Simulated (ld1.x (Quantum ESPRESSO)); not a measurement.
Mg (Z = 12): PAW pseudisation with BP86, scalar-relativistic reference atom.

- Element: magnesium (Mg)
- Generator: ld1.x (Quantum ESPRESSO) 7.5
- Type: PAW
- Functional: BP86
- Relativity: scalar-relativistic
- Frozen core: [Ne]
- Valence charge: 2
- Reference configuration: 3s2 3p0
- Partial waves: 3s (bound): rcut 2.50, rcutus 2.75 bohr; 3s channel at 0.1 Ry: rcut 2.50, rcutus 2.75 bohr; 3p (bound, empty): rcut 1.95, rcutus 2.50 bohr; 3p channel at 0.45 Ry: rcut 1.95, rcutus 2.50 bohr; 3d channel at 0.15 Ry: rcut 1.90, rcutus 2.20 bohr
- Local potential: all-electron potential smoothed inside 1.90 bohr (lloc = -1)
- Core correction: a·sin(br)/r model core, default radius (core density twice the valence density)
- Augmentation charge: BESSEL, radius 1.95 bohr

All-electron outer shells of the reference configuration (BP86, scalar-relativistic, ld1.x):

```json
{"shell": "2s", "level (eV)": "-79.97", "outermost node (bohr)": "0.18", "outermost maximum (bohr)": "0.54"}
{"shell": "2p", "level (eV)": "-46.75", "outermost node (bohr)": "–", "outermost maximum (bohr)": "0.48"}
{"shell": "3s", "level (eV)": "-4.82", "outermost node (bohr)": "0.90", "outermost maximum (bohr)": "2.53"}
{"shell": "3p", "level (eV)": "-1.41", "outermost node (bohr)": "0.96", "outermost maximum (bohr)": "3.50"}
```

Question: Is a potential produced?

Answer: No. ld1.x (Quantum ESPRESSO) 7.5 stopped with "new_paw_hamiltonian: negative rho": the spherical valence density built from the smooth waves and the augmentation charge turned negative at some radius.

The calculation behind this lasted 0.62 s of wall time on one thread (processor not recorded).
